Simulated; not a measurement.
The gradient vanishes at this geometry of [AlH2Cl2]− (point group C2v).

```xyz
5

Al     0.1524     0.1524     0.0318
H      1.7695     0.0536     0.1904
H      0.0536     1.7695     0.1904
Cl    -2.1122     0.1366    -0.2064
Cl     0.1366    -2.1122    -0.2064
```
Charge -1, spin multiplicity 1.

Is this stationary point a minimum or a saddle point for frozen-core MP2/def2-TZVPD, restricted? Give the evidence from the Hessian.

First-order saddle, 578i cm⁻¹. Vibrational wavenumbers (cm⁻¹): 578i, 207, 292, 398, 637, 750, 1045, 1674, 1784. The lowest imaginary mode moves mainly H2, H3. Stepping along it and relaxing lowers the energy by 42.4 kcal/mol: the bonds are kept, in a shape that is tetrahedral (that point against this one: Al–Cl 2.21 against 2.28 Å; sorted bond angles differing by up to 68°), and the point group is then C2v (minimum).
